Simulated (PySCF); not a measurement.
Intended: Zn (SMILES [Zn+]), charge +1, doublet, PySCF with HF/STO-3G.

The PySCF input:
```python
from pyscf import gto, scf

mol = gto.Mole()
mol.atom = '''
    Zn    0.000000    0.000000    0.000000
'''
mol.basis = 'sto-3g'
mol.charge = 1
mol.spin = 2
mol.verbose = 4
mol.build()

mf = scf.UHF(mol)
mf.kernel()
```

What the program printed (banner, timings and long lists left out):

```
Traceback (most recent call last):
  File "input.py", line 11, in <module>
    mol.build()
  File "site-packages/pyscf/gto/mole.py", line 2604, in build
  File "site-packages/pyscf/gto/mole.py", line 2392, in nelec
RuntimeError: Electron number 29 and spin 2 are not consistent
Note mol.spin = 2S = Nalpha - Nbeta, not 2S+1
```

Problem. What went wrong, and how is it mended?

Solution. spin was given the multiplicity 2S+1, but PySCF reads 2S. The program stops before any SCF cycle: `RuntimeError: Electron number 29 and spin 2 are not consistent`. Mend: spin=1.
```diff
 mol.charge = 1
-mol.spin = 2
+mol.spin = 1
 mol.build()
```
The mended run converges to -1757.17596 Eh. Its orbital levels show a hole in the 3d shell, so this is the energy of a 3d⁹4s² doublet, not of the 3d¹⁰4s¹ ground configuration of real Zn⁺.
